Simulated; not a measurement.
Two isomers of CH6FNSSi: A = `N[SiH2]C(F)S`, B = `CN[SiH](F)S`.

Gas-phase electronic energies from the program, PBE0-D4/def2-TZVP geometries. CCSD(T)/CBS adds triple-zeta CCSD(T) − MP2 to the extrapolated MP2 energy (def2 sets, frozen cores). Functionals use def2-TZVPP. B3LYP here is the variant with VWN-RPA as its local correlation; programs differ in this. Each species was taken in one conformer, which may not be the lowest.

A:

Z-matrix (Å, degrees):
```
Si
C 1 1.902
N 1 1.714 2 110.8
H 1 1.484 2 107.7 3 118.3
H 1 1.487 2 106.7 3 -122.0
S 2 1.785 1 111.3 3 -47.4
F 2 1.397 1 109.5 3 77.0
H 2 1.095 1 111.3 3 -164.8
H 3 1.006 1 122.0 2 -86.7
H 3 1.005 1 121.2 2 119.6
H 6 1.348 2 95.9 1 39.0
```

B:

Z-matrix (Å, degrees):
```
C
N 1 1.447
H 1 1.092 2 109.5
H 1 1.094 2 111.1 3 -118.4
H 1 1.096 2 112.9 3 119.9
Si 2 1.694 1 126.8 3 -21.1
H 2 1.008 1 114.5 3 174.3
S 6 2.121 2 111.1 1 48.8
F 6 1.597 2 104.3 1 171.4
H 6 1.482 2 118.2 1 -71.1
H 8 1.345 6 93.8 2 45.4
```

**Question.** Which is lower in electronic energy at CCSD(T)/CBS, and by how much? (An estimate is asked.)

**Answer.** Computed: B, by 67.5 kcal/mol.

**Question.** Give E(B) − E(A) in kcal/mol with LDA (SPW92), r2SCAN-D4, B3LYP-D4, BLYP-D4, PBE0-D4, B2PLYP, CCSD(T)/def2-TZVPP. (Best estimate.)

**Answer.** Computed: LDA (SPW92) -61.6, r2SCAN-D4 -65.8, B3LYP-D4 -65.3, BLYP-D4 -62.7, PBE0-D4 -64.9, B2PLYP -67.1, CCSD(T)/def2-TZVPP -67.2. None reverses the order clearly.

**Question.** Does the order hold for the free energy at 298.15 K (harmonic terms from PBE0-D4)? (Best estimate.)

**Answer.** The program gave: Yes: G(B) − G(A) = -65.0 kcal/mol, for one conformer each. Modes under 60 cm⁻¹, often nearly free rotors, make the harmonic entropy too high.

Largest T1 diagnostic: 0.012.

From BLYP to BHLYP (50 % exact exchange), in def2-TZVPP and without D4, E(B) − E(A) moves by −5.6 kcal/mol. Leaving LDA and LC-ωPBE aside and taking each functional with its dispersion term where it has one, the values, not all of them listed here, spread over 6.8 kcal/mol, from BHLYP-D4 to revPBE-D4.

Wall times of runs on species here (11 atoms): revPBE-D4/def2-TZVPP single point (2 runs), 1.2 to 2 s each; PBE-D4/def2-TZVPP single point (2 runs), 1.4 to 2.5 s each; PBE0-D4/def2-TZVPP single point (2 runs), 1.9 to 2.9 s each; r2SCAN-D4/def2-TZVPP single point (2 runs), 2.5 to 4.2 s each; PBE0-D4/def2-TZVP relaxation (2 runs), 34 to 39 s each; PBE0-D4/def2-TZVP vibrational analysis (2 runs), 88 s to 2.2 min each. They ran on 4 threads of AMD EPYC 7B13 or Intel Xeon 6975P-C. The hosts were shared with other jobs. The program was a development build.
